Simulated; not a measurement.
All-electron atom: Cu4+ in [Ar] 3d7 (the NIST ground configuration). Method: non-relativistic Kohn-Sham, r2SCAN, spin-polarised, spherical densities, point nucleus; open shells are filled with parallel spins first; meta-GGA in the generalised Kohn-Sham scheme; computed with a radial shooting solver on a logarithmic mesh with Libxc functionals.

Unscreened Slater integrals over Kohn-Sham orbitals (eV). They are taken over the spin-up orbitals. Empty in this configuration: 4s.

integral,value
"F0(3d,3d)",31.516
"F2(3d,3d)",14.964
"F4(3d,3d)",9.3878
"F0(3d,3p)",32.484
"F2(3d,3p)",15.611
"G1(3d,3p)",19.120
"G3(3d,3p)",11.758
"F0(3d,3s)",32.909
"G2(3d,3s)",14.566
"F0(3d,4s)",16.031
"G2(3d,4s)",1.7039
"F0(3p,3p)",33.773
"F2(3p,3p)",16.976
"F0(3p,3s)",34.208
"G1(3p,3s)",22.690
"F0(3p,4s)",16.200
"G1(3p,4s)",1.2468
"F0(3s,3s)",34.688
"F0(3s,4s)",16.250
"G0(3s,4s)",0.91497
"F0(4s,4s)",12.776

Derived for the open shells (J is the average intra-shell exchange parameter used in DFT+U). 3d: Racah B = F2/49 - 5 F4/441 = 0.1990 eV, C = 35 F4/441 = 0.7451 eV, C/B = 3.74, F4/F2 = 0.627, J = (F2 + F4)/14 = 1.739 eV.

Cost: the run behind this took 0.15 s of wall time on one thread (processor not recorded).
